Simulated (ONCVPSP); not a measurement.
# Building the ONCV potential for Au (PBE, scalar-relativistic).

* Element: Au
* Generator: ONCVPSP 4.0.1
* Type: optimised norm-conserving Vanderbilt (ONCV)
* Functional: PBE
* Relativity: scalar-relativistic
* Frozen core: [Xe] 4f14
* Valence charge: 11
* Reference configuration: 5d10 6s0.5 6p0.5
* Partial waves: 6s: rc 1.75 bohr, ncon 4, nbas 8, qcut 4 1/bohr, 1 projector; 6p: rc 2.65 bohr, ncon 3, nbas 7, qcut 2.8 1/bohr, 2 projectors, debl 2.9 Ha; 5d: rc 1.75 bohr, ncon 4, nbas 8, qcut 9.8 1/bohr, local; f scattering state at 0.11 Ha: rc 2.55 bohr, ncon 3, nbas 6, qcut 4.9 1/bohr, 2 projectors, debl 2 Ha
* Local potential: the d channel
* Core correction: Teter function, fcfact 4, rcfact 1.3

Does this generation succeed?

No. ONCVPSP 4.0.1 stopped with "optimize: ERROR ps0norm > uunorm, code will stop": the continuity conditions at rc already need more norm inside rc than the all-electron wave has, so norm conservation cannot be met. It happened in the s channel.

Timing: the ONCVPSP run behind this lasted 0.27 s of wall time on one thread (processor not recorded).
